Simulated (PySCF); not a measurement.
Isomers of C5H11FSi.

All values: CAM-B3LYP/def2-SVPD (PySCF) at GFN2-xTB geometries, gas phase, one conformer each. Core orbitals are frozen in the response; Δα² is half the sum of the squared differences of the principal polarisabilities.

Question: Rank by dipole moment, highest first.
A. `[CH3:1]/[C:2]([F:3])=[C:4](/[CH3:5])[CH2:6][SiH3:7]` with C2–C4–C6–Si7 92°
B. `[CH2:1]=[C:2]([F:3])[CH2:4][SiH2:5][CH2:6][CH3:7]` with C1–C2–C4–Si5 98°, C2–C4–Si5–C6 52°, C4–Si5–C6–C7 178°
C. `[CH3:1][C:2]1([CH3:3])[CH2:4][C@H:5]([F:6])[SiH2:7]1` with C1–C2–C4–C5 -134°, C2–C4–C5–F6 134°, C4–C5–Si7–C2 -11°, C1–C2–Si7–C5 128°
D. `[CH3:1]/[CH:2]=[C:3](\[F:4])[SiH2:5][CH2:6][CH3:7]` with C2–C3–Si5–C6 114°, C3–Si5–C6–C7 -56°
E. `[CH3:1][CH2:2][C@H:3]1[CH2:4][Si@@H:5]([F:6])[CH2:7]1` with C1–C2–C3–C4 68°, C2–C3–C4–Si5 133°, C3–C4–Si5–F6 -121°, C4–Si5–C7–C3 9°, C2–C3–C7–Si5 -134°
F. `[CH3:1][CH2:2]/[C:3](=[CH:4]/[SiH3:5])[CH2:6][F:7]` with C1–C2–C3–C4 106°, C2–C3–C6–F7 -170°

Answer: F (2.83 D), C (2.17 D), E (1.89 D), A (1.65 D), D (1.47 D), B (1.09 D).

Question: Rank by HOMO–LUMO gap, lowest first.
A. `[CH3:1][C:2]1([CH3:3])[CH2:4][C@H:5]([F:6])[SiH2:7]1` with C1–C2–C4–C5 -134°, C2–C4–C5–F6 134°, C4–C5–Si7–C2 -11°, C1–C2–Si7–C5 128°
B. `[CH3:1][CH2:2]/[C:3](=[CH:4]/[SiH3:5])[CH2:6][F:7]` with C1–C2–C3–C4 106°, C2–C3–C6–F7 -170°
C. `[CH3:1][CH:2]([CH3:3])[C@@H:4]1[SiH2:5][C@H:6]1[F:7]` with C1–C2–C4–Si5 -81°
D. `[CH3:1][CH2:2][C@H:3]1[CH2:4][Si@@H:5]([F:6])[CH2:7]1` with C1–C2–C3–C4 68°, C2–C3–C4–Si5 133°, C3–C4–Si5–F6 -121°, C4–Si5–C7–C3 9°, C2–C3–C7–Si5 -134°
E. `[CH3:1]/[C:2]([F:3])=[C:4](/[CH3:5])[CH2:6][SiH3:7]` with C2–C4–C6–Si7 92°
F. `[CH3:1]/[CH:2]=[C:3](\[F:4])[SiH2:5][CH2:6][CH3:7]` with C2–C3–Si5–C6 114°, C3–Si5–C6–C7 -56°

Answer: E (8.78 eV), C (9.02 eV), B (9.40 eV), F (9.58 eV), A (9.71 eV), D (10.72 eV).

All values together:

| SMILES | μ (D) | HOMO (eV) | LUMO (eV) | α (Å³) | Δα (Å³) |
| --- | --- | --- | --- | --- | --- |
| C/C(F)=C(/C)C[SiH3] | 1.65 | -7.77 | 1.01 | 13.15 | 3.87 |
| C=C(F)C[SiH2]CC | 1.09 | -8.44 | 1.16 | 13.16 | 3.86 |
| C[C@@H]1[SiH2]CC[C@@H]1F | 1.78 | -9.29 | 1.15 | 12.29 | 2.20 |
| CC(C)[C@@H]1[SiH2][C@@H]1F | 1.81 | -8.11 | 0.88 | 12.99 | 3.71 |
| CC[C@H]1C[Si@@H](F)C1 | 1.89 | -9.40 | 1.32 | 12.10 | 3.63 |
| CCC1(F)C[SiH2]C1 | 1.76 | -9.59 | 1.07 | 12.44 | 3.16 |
| CC1(C)C[C@H](F)[SiH2]1 | 2.17 | -8.88 | 0.83 | 12.54 | 1.42 |
| C[C@@H]1[SiH2]CC[C@H]1F | 1.80 | -9.43 | 1.14 | 12.28 | 2.26 |
| CC(C)[C@@H]1[SiH2][C@H]1F | 2.13 | -8.17 | 0.86 | 13.02 | 3.68 |
| C[SiH](C)/C=C\CF | 2.28 | -9.11 | 0.48 | 13.09 | 4.60 |
| CC/C(=C/[SiH3])CF | 2.83 | -8.72 | 0.68 | 13.28 | 5.34 |
| C/C=C(\F)[SiH2]CC | 1.47 | -8.56 | 1.02 | 13.24 | 4.37 |

Conformers: `[CH3:1]/[C:2]([F:3])=[C:4](/[CH3:5])[CH2:6][SiH3:7]` with C2–C4–C6–Si7 92°; `[CH2:1]=[C:2]([F:3])[CH2:4][SiH2:5][CH2:6][CH3:7]` with C1–C2–C4–Si5 98°, C2–C4–Si5–C6 52°, C4–Si5–C6–C7 178°; `[CH3:1][C@@H:2]1[SiH2:3][CH2:4][CH2:5][C@@H:6]1[F:7]` with C1–C2–Si3–C4 -142°, C2–Si3–C4–C5 -8°, Si3–C4–C5–C6 33°, C4–C5–C6–F7 68°; `[CH3:1][CH:2]([CH3:3])[C@@H:4]1[SiH2:5][C@@H:6]1[F:7]` with C1–C2–C4–Si5 -81°; `[CH3:1][CH2:2][C@H:3]1[CH2:4][Si@@H:5]([F:6])[CH2:7]1` with C1–C2–C3–C4 68°, C2–C3–C4–Si5 133°, C3–C4–Si5–F6 -121°, C4–Si5–C7–C3 9°, C2–C3–C7–Si5 -134°; `[CH3:1][CH2:2][C:3]1([F:4])[CH2:5][SiH2:6][CH2:7]1` with C1–C2–C3–F4 57°, C2–C3–C5–Si6 110°, C3–C5–Si6–C7 10°, C5–Si6–C7–C3 -10°, C2–C3–C7–Si6 -109°; `[CH3:1][C:2]1([CH3:3])[CH2:4][C@H:5]([F:6])[SiH2:7]1` with C1–C2–C4–C5 -134°, C2–C4–C5–F6 134°, C4–C5–Si7–C2 -11°, C1–C2–Si7–C5 128°; `[CH3:1][C@@H:2]1[SiH2:3][CH2:4][CH2:5][C@H:6]1[F:7]` with C1–C2–Si3–C4 -137°, C2–Si3–C4–C5 -13°, Si3–C4–C5–C6 37°, C4–C5–C6–F7 -173°; `[CH3:1][CH:2]([CH3:3])[C@@H:4]1[SiH2:5][C@H:6]1[F:7]` with C1–C2–C4–Si5 -81°; `[CH3:1][SiH:2]([CH3:3])/[CH:4]=[CH:5]\[CH2:6][F:7]` with C1–Si2–C4–C5 -67°, C4–C5–C6–F7 -144°; `[CH3:1][CH2:2]/[C:3](=[CH:4]/[SiH3:5])[CH2:6][F:7]` with C1–C2–C3–C4 106°, C2–C3–C6–F7 -170°; `[CH3:1]/[CH:2]=[C:3](\[F:4])[SiH2:5][CH2:6][CH3:7]` with C2–C3–Si5–C6 114°, C3–Si5–C6–C7 -56°.

Timing: 12 timed runs behind this (TDDFT CAM-B3LYP/def2-SVPD; inputs of 18 atoms) took 67 s to 1.9 min of wall time each (median 1.7 min), on one thread of Arm Neoverse N1 or Arm Neoverse V1. The hosts were shared with other jobs.
